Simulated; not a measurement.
All-electron atom: H in 1s1. Method: scalar-relativistic Kohn-Sham, r2SCAN, spin-polarised, spherical densities, finite nucleus; open shells are filled with parallel spins first; meta-GGA in the generalised Kohn-Sham scheme; Gaussian nuclear charge, rms radius 0.8783 fm; computed with a radial shooting solver on a logarithmic mesh with Libxc functionals.

Normalised radial functions P(r) = r R(r), r in bohr:

r,1s up
0.1074,0.1952
0.125,0.2232
0.1456,0.2545
0.1695,0.2892
0.1973,0.3273
0.2297,0.3687
0.2674,0.4130
0.3113,0.4597
0.3624,0.5079
0.4218,0.5564
0.4911,0.6034
0.5717,0.6468
0.6656,0.6841
0.7748,0.7123
0.902,0.7285
1.05,0.7299
1.222,0.7140
1.423,0.6795
1.657,0.6265
1.929,0.5570
2.245,0.4747
2.614,0.3854
3.043,0.2958
3.543,0.2129
4.124,0.1424
4.801,0.0875
5.589,0.0489

1s up: eigenvalue -8.026 eV, 0 radial nodes, <r> = 1.52 bohr, 90 % of the charge inside 2.71 bohr.

Time and hardware: the calculation behind this took 0.04 s of wall time on one thread (processor not recorded).
